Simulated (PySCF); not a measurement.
C₃H₁₁AlO, charge -1, doublet, at the geometry of the source list (a state made from the parent by changing its charge; the spin is typed, not shown lowest) (in this run its highest filled SCF level lies above zero, so its values depend strongly on the basis, on diffuse functions most of all); TPSS/STO-3G (PySCF).

The PySCF input:
```python
from pyscf import gto, scf, dft

mol = gto.Mole()
mol.atom = '''
    Al    0.10960000   -0.11830000   -0.09920000
    C     1.11410000    1.39920000   -0.95560000
    H     1.80290000    1.01080000   -1.71340000
    H     1.74210000    1.95750000   -0.25210000
    H     0.49810000    2.14440000   -1.47530000
    C     1.07960000   -1.12560000    1.33950000
    H     1.43320000   -0.50290000    2.17090000
    H     1.97280000   -1.62070000    0.94490000
    H     0.47390000   -1.92070000    1.78840000
    C    -1.33550000   -1.05110000   -1.13940000
    H    -1.96270000   -0.38920000   -1.75070000
    H    -2.02020000   -1.64000000   -0.51910000
    H    -0.89510000   -1.76390000   -1.84420000
    O    -1.12560000    0.94590000    1.03830000
    H    -2.07790000    0.97520000    0.91980000
    H    -0.80930000    1.69930000    1.54730000
'''
mol.basis = 'sto-3g'
mol.charge = -1
mol.spin = 1
mol.verbose = 4
mol.build()

mf = dft.UKS(mol)
mf.xc = 'tpss'
mf.grids.level = 4
mf.kernel()
```

### Question
Predict the main parts of the log of this PySCF run.

### Answer

```
PySCF version 2.14.0

[INPUT] verbose = 4
[INPUT] num. atoms = 16
[INPUT] num. electrons = 51
[INPUT] charge = -1
[INPUT] spin (= nelec alpha-beta = 2S) = 1
[INPUT] symmetry False subgroup None
[INPUT] Mole.unit = angstrom
[INPUT] Symbol           X                Y                Z      unit          X                Y                Z       unit  Magmom
[INPUT]  1 Al     0.109600000000  -0.118300000000  -0.099200000000 AA    0.207113983252  -0.223554600536  -0.187460831557 Bohr   0.0
[INPUT]  2 C      1.114100000000   1.399200000000  -0.955600000000 AA    2.105343875378   2.644104793491  -1.805822284634 Bohr   0.0
[INPUT]  3 H      1.802900000000   1.010800000000  -1.713400000000 AA    3.406987229978   1.910135166710  -3.237856741830 Bohr   0.0
[INPUT]  4 H      1.742100000000   1.957500000000  -0.252100000000 AA    3.292091881605   3.699138888836  -0.476399956003 Bohr   0.0
[INPUT]  5 H      0.498100000000   2.144400000000  -1.475300000000 AA    0.941272582646   4.052328701517  -2.787912951571 Bohr   0.0
[INPUT]  6 C      1.079600000000  -1.125600000000   1.339500000000 AA    2.040148324080  -2.127075725810   2.531288143855 Bohr   0.0
[INPUT]  7 H      1.433200000000  -0.502900000000   2.170900000000 AA    2.708355481727  -0.950343268044   4.102406443818 Bohr   0.0
[INPUT]  8 H      1.972800000000  -1.620700000000   0.944900000000 AA    3.728051698542  -3.062679130083   1.785602215102 Bohr   0.0
[INPUT]  9 H      0.473900000000  -1.920700000000   1.788400000000 AA    0.895541210431  -3.629596967452   3.379586201172 Bohr   0.0
[INPUT] 10 C     -1.335500000000  -1.051100000000  -1.139400000000 AA   -2.523729239357  -1.986291129530  -2.153153946329 Bohr   0.0
[INPUT] 11 H     -1.962700000000  -0.389200000000  -1.750700000000 AA   -3.708965464684  -0.735481407681  -3.308343526276 Bohr   0.0
[INPUT] 12 H     -2.020200000000  -1.640000000000  -0.519100000000 AA   -3.817624716846  -3.099150844287  -0.980956831262 Bohr   0.0
[INPUT] 13 H     -0.895100000000  -1.763900000000  -1.844200000000 AA   -1.691493854098  -3.333287911120  -3.485032918923 Bohr   0.0
[INPUT] 14 O     -1.125600000000   0.945900000000   1.038300000000 AA   -2.127075725810   1.787491941226   1.962102635136 Bohr   0.0
[INPUT] 15 H     -2.077900000000   0.975200000000   0.919800000000 AA   -3.926661914234   1.842860916676   1.738170089375 Bohr   0.0
[INPUT] 16 H     -0.809300000000   1.699300000000   1.547300000000 AA   -1.529355352611   3.211211603473   2.923973232540 Bohr   0.0

nuclear repulsion = 234.778291385202
number of shells = 28
number of NR pGTOs = 120
number of NR cGTOs = 40
basis = sto-3g
ecp = {}

******** <class 'pyscf.dft.uks.UKS'> ********
method = UKS
initial guess = minao
damping factor = 0
level_shift factor = 0
DIIS = <class 'pyscf.scf.diis.CDIIS'>
diis_start_cycle = 1
diis_space = 8
diis_damp = 0
SCF conv_tol = 1e-09
SCF conv_tol_grad = None
SCF max_cycles = 50
direct_scf = True
direct_scf_tol = 1e-13
number electrons alpha = 26  beta = 25
XC library pyscf.dft.libxc version 7.1.2
    S. Lehtola, C. Steigemann, M. J. T. Oliveira, and M. A. L. Marques,  SoftwareX 7, 1–5 (2018)
XC functionals = tpss
    J. Tao, J. P. Perdew, V. N. Staroverov, and G. E. Scuseria,  Phys. Rev. Lett. 91, 146401 (2003)
    J. P. Perdew, J. Tao, V. N. Staroverov, and G. E. Scuseria,  J. Chem. Phys. 120, 6898 (2004)
    J. Tao, J. P. Perdew, V. N. Staroverov, and G. E. Scuseria,  Phys. Rev. Lett. 91, 146401 (2003)
    J. P. Perdew, J. Tao, V. N. Staroverov, and G. E. Scuseria,  J. Chem. Phys. 120, 6898 (2004)
radial grids:
    Treutler-Ahlrichs [JCP 102, 346 (1995); DOI:10.1063/1.469408] (M4) radial grids

becke partition: Becke, JCP 88, 2547 (1988); DOI:10.1063/1.454033
pruning grids: <function nwchem_prune>
grids dens level: 4
symmetrized grids: False
atomic radii adjust function: <function treutler_atomic_radii_adjust>
small_rho_cutoff = 0
Set gradient conv threshold to 3.16228e-05
tot grids = 315568
init E= -433.026629620202

cycle= 1 E= -432.724279308485  delta_E= 0.302  |g|= 0.604  |ddm|= 3.62
cycle= 2 E= -432.736687611997  delta_E= -0.0124  |g|= 0.621  |ddm|= 3.51
cycle= 3 E= -433.008361707836  delta_E= -0.272  |g|= 0.0535  |ddm|= 1.27
cycle= 4 E= -433.00965737567  delta_E= -0.0013  |g|= 0.0296  |ddm|= 0.133
cycle= 5 E= -433.009649439578  delta_E= 7.94e-06  |g|= 0.0225  |ddm|= 0.382
cycle= 6 E= -433.010425396773  delta_E= -0.000776  |g|= 0.00354  |ddm|= 0.249
cycle= 7 E= -433.010438863363  delta_E= -1.35e-05  |g|= 0.00167  |ddm|= 0.0113
cycle= 8 E= -433.010444186883  delta_E= -5.32e-06  |g|= 0.000316  |ddm|= 0.0242
cycle= 9 E= -433.010444363936  delta_E= -1.77e-07  |g|= 9.21e-05  |ddm|= 0.00351
cycle= 10 E= -433.010444369148  delta_E= -5.21e-09  |g|= 4.75e-05  |ddm|= 0.0003
cycle= 11 E= -433.01044437177  delta_E= -2.62e-09  |g|= 1e-05  |ddm|= 0.00028
cycle= 12 E= -433.010444371862  delta_E= -9.17e-11  |g|= 4.02e-06  |ddm|= 3.81e-05
Extra cycle  E= -433.010444371859  delta_E= 2.61e-12  |g|= 4.05e-06  |ddm|= 3.6e-05
converged SCF energy = -433.010444371859  <S^2> = 0.75311163  2S+1 = 2.0031092
```
